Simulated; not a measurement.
Basis sets compared for InMe2(NH2) (C₂H₈InN). The state is a singlet with charge 0. Geometry r2SCAN-D4/def2-SVP. The program on 4 threads of Arm Neoverse V2 on a shared host; times are rough, and most runs start from earlier orbitals.

```xyz
12

In    0.0487   -0.0156   -0.0317
C    -0.1846    2.1145    0.2755
H     0.4842    2.6708   -0.3974
H     0.0668    2.3739    1.3156
H    -1.2229    2.4269    0.0883
C    -1.1083   -1.7129    0.6514
H    -0.5407   -2.6436    0.5053
H    -2.0453   -1.7797    0.0765
H    -1.3681   -1.6137    1.7159
N     1.6546   -0.5129   -1.1770
H     2.2904    0.1537   -1.6044
H     1.9253   -1.4615   -1.4179
```

In the def2 sets In takes a core potential, while STO-3G treats all electrons; there is no spin–orbit coupling.

STO-3G and 6-31G are all-electron sets without relativity, so their totals don't compare with the def2 sets.

Binding counts from free atoms (In doublet, C triplet, H doublet, N quartet) in the same basis, without a counterpoise term.

```csv
level,functions,energy (Eh),HOMO (eV),LUMO (eV),binding per atom (eV),wall time
HF/STO-3G,50,-5816.1153,-7.00,6.85,3.38,0.3 s
PBE-D4/def2-SVP,108,-325.6162,-4.98,-0.90,3.51,0.9 s
PBE0-D4/def2-SVP,108,-325.6387,-6.30,-0.20,3.46,1.2 s
```

Question: Estimate the rows for HF/def2-TZVP, PBE-D4/def2-TZVP, PBE0-D4/def2-TZVP.

Answer: 
| level | functions | energy (Eh) | HOMO (eV) | LUMO (eV) | binding per atom (eV) | wall time |
| --- | --- | --- | --- | --- | --- | --- |
| HF/def2-TZVP | 191 | -324.0974 | -9.80 | 1.77 | 2.50 | 1.3 s |
| PBE-D4/def2-TZVP | 191 | -325.7892 | -5.20 | -1.07 | 3.52 | 1.7 s |
| PBE0-D4/def2-TZVP | 191 | -325.8058 | -6.50 | -0.36 | 3.47 | 2.3 s |
